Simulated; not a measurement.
Species: neutral livermorium. Configuration: [Rn] 5f14 6d10 7s2 7p4 (a chosen configuration; the ground configuration is not known).

All-electron calculation, Dirac Kohn-Sham, LDA (Slater exchange, Perdew-Wang correlation), spin-unpolarised, spherical densities, finite nucleus; open shells fill j = l - 1/2 first; Fermi nuclear charge, rms radius 6.12 fm (estimated from 0.836 A^(1/3) + 0.57 fm). Program: a radial shooting solver on a logarithmic mesh with Libxc functionals.

Energy parts (hartree):
part                        energy
total                  -52213.9055
kinetic                 77826.9307
electron-nucleus      -147657.0776
Hartree                 18347.5048
exchange-correlation     -731.2634

Orbitals (lengths in bohr, moments of r in powers of bohr; r(max) is where P^2 peaks; r(90%) holds 90 % of the orbital's charge):
orbital	occ.	eigenvalue (hartree)	<r>	<r^2>	r(90%)	r(max)	small-component weight
1s1/2	2	-7747.797	0.009161	0.0001240	0.0176	0.004769	2.25e-01
2s1/2	2	-1602.936	0.03751	0.001746	0.0611	0.03225	5.62e-02
2p1/2	2	-1569.291	0.02865	0.001096	0.0509	0.02034	5.73e-02
2p3/2	4	-1080.411	0.04281	0.002242	0.0699	0.03315	4.19e-02
3s1/2	2	-433.3172	0.1001	0.01166	0.150	0.09357	1.98e-02
3p1/2	2	-415.3390	0.09195	0.01006	0.142	0.08448	2.00e-02
3p3/2	4	-296.3933	0.1172	0.01604	0.176	0.1092	1.54e-02
3d3/2	4	-266.6763	0.09965	0.01168	0.155	0.08220	1.53e-02
3d5/2	6	-247.3331	0.1063	0.01317	0.164	0.08809	1.44e-02
4s1/2	2	-126.1802	0.2149	0.05242	0.309	0.2076	7.80e-03
4p1/2	2	-117.0297	0.2097	0.05038	0.305	0.2013	7.77e-03
4p3/2	4	-82.72512	0.2554	0.07420	0.368	0.2462	5.98e-03
4d3/2	4	-68.15636	0.2463	0.06992	0.364	0.2321	5.75e-03
4d5/2	6	-62.84968	0.2581	0.07653	0.380	0.2433	5.40e-03
4f5/2	6	-43.77235	0.2369	0.06466	0.360	0.1976	5.05e-03
4f7/2	8	-42.19204	0.2423	0.06752	0.367	0.2023	4.90e-03
5s1/2	2	-34.10860	0.4223	0.1998	0.594	0.4115	3.03e-03
5p1/2	2	-29.88027	0.4268	0.2051	0.605	0.4132	2.93e-03
5p3/2	4	-19.75433	0.5147	0.2975	0.728	0.4963	2.20e-03
5d3/2	4	-13.51501	0.5397	0.3299	0.776	0.5098	1.95e-03
5d5/2	6	-12.12214	0.5648	0.3611	0.812	0.5323	1.81e-03
6s1/2	2	-6.89166	0.8445	0.7938	1.18	0.8032	9.59e-04
6p1/2	2	-5.27257	0.8899	0.8847	1.26	0.8353	8.65e-04
5f5/2	6	-4.67045	0.6348	0.4657	0.948	0.5621	1.38e-03
5f7/2	8	-4.35641	0.6497	0.4878	0.970	0.5739	1.33e-03
6p3/2	4	-2.95814	1.108	1.372	1.57	1.023	5.75e-04
6d3/2	4	-1.03510	1.363	2.116	2.00	1.182	3.78e-04
6d5/2	6	-0.82979	1.459	2.433	2.15	1.250	3.30e-04
7s1/2	2	-0.74546	1.984	4.418	2.85	1.753	1.80e-04
7p1/2	2	-0.36603	2.370	6.401	3.50	1.993	1.22e-04
7p3/2	2	-0.13992	3.430	13.60	5.20	2.753	5.36e-05

The highest occupied level is 7p3/2 at -3.807 eV. The electron density at the nucleus is 5.027e+07 e/bohr^3. The density falls to 0.001 e/bohr^3 at r = 4.84 bohr.

Timing: the calculation behind this needed 0.23 s of wall time on one thread of Arm Neoverse V2. The host was shared with other jobs, which can slow a run.
